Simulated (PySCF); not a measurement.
C₂H₆O₂, SMILES C(CO)O.

Geometry optimised at PBE0-D3(BJ)/def2-SVP. The values are those of a single conformer.

Two levels are set side by side: PBE/def2-TZVP (PySCF) and r2SCAN/def2-TZVP (PySCF). Same geometry, gas phase. Differences are taken from unrounded values.

```tsv
quantity	r2SCAN	PBE	PBE minus r2SCAN
orbital gap (eV)	7.08	5.93	-1.14
highest occupied level (eV)	-6.38	-6.03	0.35
lowest empty level (eV)	0.70	-0.10	-0.80
dipole moment (D)	2.53	2.48	-0.05
mean polarisability (bohr³)	35.1	36.2	1.0
```

Rough cost on one machine, each run with all the roots and properties that it gave: r2SCAN against PBE about 4 times.
